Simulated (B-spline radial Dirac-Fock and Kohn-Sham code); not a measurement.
**Electron momentum distribution of Hs²⁺: Compton profiles**

System: Hs²⁺, configuration [Rn] 5f14 6d5 7s1 (predicted ground configuration).

Input file task.json (cfg lists n, l and occupation; rrms is the nuclear radius in fm):

```json
{"items": [{
  "Z": 108,
  "q": 2,
  "cfg": [[1, 0, 2], [2, 0, 2], [2, 1, 6], [3, 0, 2], [3, 1, 6], [3, 2, 10], [4, 0, 2], [4, 1, 6], [4, 2, 10], [4, 3, 14], [5, 0, 2], [5, 1, 6], [5, 2, 10], [5, 3, 14], [6, 0, 2], [6, 1, 6], [6, 2, 5], [7, 0, 1]],
  "A": 269,
  "rrms": 5.9666,
  "do": ["scatter"],
  "s": [0.0, 0.05, 0.1, 0.15, 0.2, 0.25, 0.3, 0.35, 0.4, 0.45, 0.5, 0.6, 0.7, 0.8, 0.9, 1.0, 1.1, 1.2, 1.4, 1.6, 1.8, 2.0, 2.5, 3.0, 3.5, 4.0, 5.0, 6.0],
  "pz": [0, 0.1, 0.2, 0.3, 0.4, 0.5, 0.6, 0.8, 1.0, 1.2, 1.4, 1.6, 1.8, 2.0, 2.5, 3.0, 4.0, 5.0, 7.0, 10.0, 15.0, 20.0, 30.0, 40.0, 60.0, 100.0],
  "hv_scatter": [1000, 2000, 5000, 8047.8, 20000, 100000, 500000, 1000000]
}]}
```

Command: `python xray_run.py task.json out`

The computed values come from a radial finite-basis atomic code: the impulse approximation on configuration-average Dirac-Fock orbitals. pz is in atomic units of momentum; subshell profiles are per electron, for a selection of subshells; open shells are spread over both j values by their weights.

```csv
pz,J total,J 4p1/2,J 4p3/2,J 4d5/2,J 7s1/2
0,10.83,0.0544,0.0627,0.0474,1.01
0.1,10.78,0.0544,0.0627,0.0474,0.963
0.2,10.63,0.0544,0.0627,0.0474,0.837
0.3,10.42,0.0544,0.0627,0.0474,0.663
0.4,10.18,0.0544,0.0627,0.0474,0.481
0.5,9.936,0.0544,0.0627,0.0474,0.323
0.6,9.699,0.0544,0.0627,0.0474,0.205
0.8,9.227,0.0544,0.0627,0.0474,0.0889
1,8.700,0.0544,0.0627,0.0474,0.0655
1.2,8.107,0.0543,0.0626,0.0474,0.0645
1.4,7.498,0.0543,0.0626,0.0473,0.0579
1.6,6.931,0.0542,0.0624,0.0473,0.0449
1.8,6.442,0.0542,0.0622,0.0473,0.0308
2,6.040,0.0540,0.0620,0.0473,0.0197
2.5,5.328,0.0535,0.0610,0.0473,0.00707
3,4.809,0.0527,0.0595,0.0471,0.00558
4,3.816,0.0498,0.0542,0.0464,0.00423
5,2.929,0.0452,0.0464,0.0446,0.00169
7,1.929,0.0319,0.0277,0.0368,0.000695
10,1.300,0.0134,0.00916,0.0198,0.000306
15,0.6948,0.00415,0.00503,0.00403,9.24e-05
20,0.4059,0.00381,0.00352,0.00217,4.59e-05
30,0.1693,0.00108,0.000541,0.00152,8.83e-06
40,0.08433,0.000258,0.000356,0.000566,6.51e-06
60,0.02873,0.000198,0.000192,6.06e-05,< 1e-6
100,0.007422,5.53e-05,2.14e-05,1.51e-06,< 1e-6
```

J(0) = 10.83. The 6p3/2 subshell gives the largest part, 12 %.

Mean momentum ⟨p⟩ by subshell (a.u.): 1s1/2 159, 2s1/2 56.1, 2p1/2 71.7, 2p3/2 50.1, 3s1/2 26.6, 3p1/2 31.5, 3p3/2 25.1, 3d3/2 30.1, 3d5/2 28.6, 4s1/2 14.3, 4p1/2 16.2, 4p3/2 13.6, 4d3/2 15.4, 4d5/2 14.7, 4f5/2 16.5, 4f7/2 16.2, 5s1/2 7.61, 5p1/2 8.25, 5p3/2 7.00, 5d3/2 7.33, 5d5/2 7.01, 5f5/2 6.49, 5f7/2 6.33, 6s1/2 3.43, 6p1/2 3.54, 6p3/2 2.78, 6d3/2 2.32, 6d5/2 2.16, 7s1/2 1.18.
